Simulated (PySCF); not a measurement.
Job file and geometry (Å, from PBE0-D3(BJ)/def2-SVP) of an NMR shielding run on W(NtBu)2F2 (SMILES CC(C)(C)[N]=[W]([F])([F])=[N]C(C)(C)C), GIAO PBE0/pcSseg-1 W:def2-TZVP NMR shielding, core potentials past Kr, else non-relativistic, gas phase (PySCF 2.14.0, density-fitted response routines); density fitting, a coarse starting grid and PySCF grid level 2 are the driver's defaults:

```
$ OMP_NUM_THREADS=2 python probes_run.py task.json out

{"job": {"kind": "nmr", "xc": "PBE0", "basis": {"default": "pcSseg-1", "W": "def2-TZVP"}}, "charge": 0, "multiplicity": 1}
W     -1.506608     0.216957    -1.517733
N     -1.819753     0.103482     0.192298
C     -1.649767    -0.002969     1.616628
C     -0.543856     0.952670     2.072208
C     -1.290879    -1.449850     1.966501
C     -2.980953     0.383717     2.270314
H     -0.785936     1.986726     1.785114
H     -0.424463     0.913064     3.165630
H      0.417276     0.683321     1.610836
H     -1.177970    -1.567403     3.055078
H     -2.079061    -2.135080     1.621518
H     -0.346768    -1.743309     1.484809
H     -3.252117     1.416913     2.007961
H     -3.785351    -0.281260     1.923576
H     -2.910058     0.307348     3.366168
N      0.208209     0.117929    -1.809953
C      1.629897    -0.001087    -1.626389
C      1.928082    -1.111614    -0.616066
C      2.174687     1.341105    -1.128299
C      2.244612    -0.347853    -2.986659
H      1.492750    -2.064689    -0.951338
H      3.014157    -1.246198    -0.499171
H      1.504194    -0.865977     0.368233
H      3.267506     1.293491    -1.005384
H      1.938742     2.141261    -1.845077
H      1.726593     1.606324    -0.159375
H      1.845565    -1.303678    -3.356785
H      2.006660     0.432523    -3.724148
H      3.339176    -0.432465    -2.905806
F     -2.049717     1.940740    -2.057225
F     -2.296269    -1.294858    -2.324014
```

Q: Write the output of this run.

A: 
```
coarse grid: 115712 points
cycle   1  E = -690.9342430391  dE = -2.022e+01  |g| = 1.532e+00  |ddm| = 1.170e+01
cycle   2  E = -687.7432575776  dE =  3.191e+00  |g| = 4.274e+00  |ddm| = 3.312e+00
cycle   3  E = -691.2817850623  dE = -3.539e+00  |g| = 7.553e-01  |ddm| = 2.671e+00
cycle   4  E = -691.3828578739  dE = -1.011e-01  |g| = 2.816e-01  |ddm| = 6.334e-01
cycle   5  E = -691.3956224335  dE = -1.276e-02  |g| = 1.105e-01  |ddm| = 2.290e-01
cycle   6  E = -691.3982008839  dE = -2.578e-03  |g| = 1.305e-02  |ddm| = 9.559e-02
cycle   7  E = -691.3982306026  dE = -2.972e-05  |g| = 4.421e-03  |ddm| = 1.040e-02
cycle   8  E = -691.3982350255  dE = -4.423e-06  |g| = 1.244e-03  |ddm| = 4.687e-03
final grid: 247144 points
cycle   9  E = -691.3982066177  dE =  3.726e-07  |g| = 2.257e-03  |ddm| = 4.643e-03
cycle  10  E = -691.3982004652  dE =  6.153e-06  |g| = 5.716e-03  |ddm| = 5.505e-03
cycle  11  E = -691.3982076163  dE = -7.151e-06  |g| = 8.719e-04  |ddm| = 4.025e-03
cycle  12  E = -691.3982077725  dE = -1.562e-07  |g| = 1.314e-04  |ddm| = 5.889e-04
cycle  13  E = -691.3982077752  dE = -2.648e-09  |g| = 5.827e-05  |ddm| = 1.065e-04
cycle  14  E = -691.3982077759  dE = -7.221e-10  |g| = 1.396e-05  |ddm| = 4.545e-05
converged SCF energy = -691.3982077759

GIAO shielding tensors (ppm)
atom      isotropic    diamagn.    paramagn.     s11        s22        s33       span
  0 W          nan         nan         nan        nan        nan        nan        nan
  1 N     -135.599     331.260    -466.858   -356.890   -155.588    105.682    462.572
  2 C      119.211     241.018    -121.807     98.343    103.114    156.174     57.830
  3 C      149.381     251.623    -102.241    131.332    138.797    178.015     46.683
  4 C      151.339     249.596     -98.257    133.415    139.902    180.701     47.286
  5 C      151.770     245.619     -93.849    133.349    138.246    183.713     50.365
  6 H       29.754      33.289      -3.535     26.651     28.650     33.960      7.309
  7 H       30.011      32.638      -2.626     26.488     28.052     35.494      9.006
  8 H       29.091      34.716      -5.625     25.168     27.277     34.827      9.659
  9 H       30.184      31.608      -1.423     26.931     27.758     35.864      8.933
 10 H       29.867      31.802      -1.935     26.815     27.979     34.808      7.993
 11 H       29.551      33.390      -3.839     25.246     29.034     34.373      9.126
 12 H       29.942      29.061       0.882     26.595     28.168     35.065      8.471
 13 H       29.939      28.830       1.109     26.652     27.926     35.238      8.586
 14 H       30.364      28.623       1.742     26.630     28.209     36.254      9.623
 15 N     -135.226     331.237    -466.463   -356.247   -155.103    105.673    461.920
 16 C      119.163     240.993    -121.829     98.156    103.143    156.191     58.035
 17 C      149.220     251.682    -102.462    131.468    138.518    177.673     46.205
 18 C      151.260     249.460     -98.199    133.272    139.697    180.813     47.541
 19 C      151.823     245.644     -93.822    133.190    138.583    183.695     50.504
 20 H       29.747      33.380      -3.634     26.601     28.751     33.888      7.287
 21 H       29.987      32.682      -2.695     26.430     28.104     35.425      8.995
 22 H       29.054      34.763      -5.709     25.214     27.089     34.860      9.646
 23 H       30.181      31.495      -1.314     26.940     27.727     35.877      8.938
 24 H       29.855      31.680      -1.825     26.843     27.908     34.815      7.972
 25 H       29.614      33.230      -3.616     25.405     29.207     34.231      8.826
 26 H       29.943      29.096       0.847     26.589     28.186     35.054      8.465
 27 H       29.934      28.839       1.095     26.656     27.910     35.236      8.581
 28 H       30.367      28.661       1.706     26.636     28.202     36.262      9.626
 29 F      204.940     473.061    -268.121      8.330    227.712    378.779    370.449
 30 F      203.606     473.110    -269.505      7.405    227.391    376.021    368.616
```

W is described by an effective core potential, so it has no shielding of its own here; spin–orbit effects on the atoms bonded to it, which can be large, are absent, and the values of these neighbours are rough.

Size and cost of the density-fitted run: 334 basis functions; peak memory 2.7 GiB.

Time and hardware: the PBE0/pcSseg-1 W:def2-TZVP NMR shielding run behind this (31 atoms in its input) took 2.8 min (wall time) on 2 threads of Intel Xeon Platinum 8259CL. The host was shared, so the time is rough.
